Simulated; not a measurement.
Species: Pt VII. Configuration: [Xe] 4f14 5d4 (the NIST ground configuration). Method: scalar-relativistic Kohn-Sham, SOGGA, spin-unpolarised, spherical densities, finite nucleus; Fermi nuclear charge, rms radius 5.427 fm; computed with a radial shooting solver on a logarithmic mesh with Libxc functionals.

Normalised radial functions P(r) = r R(r), r in bohr:

```
   r/bohr * 5p (the largest magnitude, 1.14, reaches the edge; | marks zero)
 0.001124                             *
 0.001487                             *
 0.001967                             *
 0.002603                             *
 0.003444                             *
 0.004557                             |*
 0.006029                             |*
 0.007978                             | *
  0.01056                             | *
  0.01397                             |  *
  0.01848                             |    *
  0.02445                             |     *
  0.03235                             |      *
   0.0428                             |      *
  0.05664                             |   *
  0.07494                             *
  0.09915                       *     |
   0.1312                   *         |
   0.1736                      *      |
   0.2297                             |  *
   0.3039                             |            *
   0.4021                             |            *
    0.532                            *|
   0.7039           *                 |
   0.9314  *                          |
    1.232      *                      |
     1.63                 *           |
    2.157                         *   |
    2.854                            *|
    3.777                             *
```

5p: eigenvalue -139.13 eV, 3 radial nodes at r = 0.0739, 0.214, 0.525 bohr, <r> = 1.06 bohr, 90 % of the charge inside 1.53 bohr.

Time and hardware: the calculation behind this took 0.14 s on one thread (processor not recorded).
